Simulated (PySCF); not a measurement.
**Why did this PySCF run fail?**

```python
from pyscf import gto, dft
from pyscf.geomopt.geometric_solver import optimize

mol = gto.M(
    atom='H 0 0 0; At 0 0 1.745',
    basis='def2-svp',
    ecp={'At': 'def2-svp'},
    charge=0,
    spin=1,
    verbose=3,
)
mf = dft.RKS(mol, xc='hcth407')
mf.kernel()
g = mf.nuc_grad_method()
g.grid_response = True
mol_eq = optimize(g.as_scanner(), maxsteps=30)
print('optimised geometry (angstrom)')
print(mol_eq.tostring('raw'))
print('orbital energies (hartree):', mf.mo_energy[..., max(0, mol.nelec[1]-3):mol.nelec[0]+3].round(4))
```

```bash
$ OMP_NUM_THREADS=1 python input.py
```

The log, shortened:

```
Traceback (most recent call last):
  File "input.py", line 4, in <module>
    mol = gto.M(
          ^^^^^^
  File "pyscf/gto/mole.py", line 119, in M
    mol.build(*args, **kwargs)
  File "pyscf/gto/mole.py", line 2604, in build
    self.nelec
  File "pyscf/gto/mole.py", line 2392, in nelec
    raise RuntimeError('Electron number %d and spin %d are not consistent\n'
RuntimeError: Electron number 26 and spin 1 are not consistent
Note mol.spin = 2S = Nalpha - Nbeta, not 2S+1
```

Task: Which setting is at fault, why, and what does a mended input give?

Result: The spin (2S) (1): the number of electrons and the number of unpaired electrons must both be even or both be odd. With this edit
```diff
-     spin=1,
+     spin=0,
```
the run finishes: E(SCF) = -263.743912 Eh, all at the start geometry; optimised bond 1.715 Å with E = -263.744167 Eh after 4 steps.

The last line lists the levels of the start geometry. Stability towards an unrestricted solution was not tested.
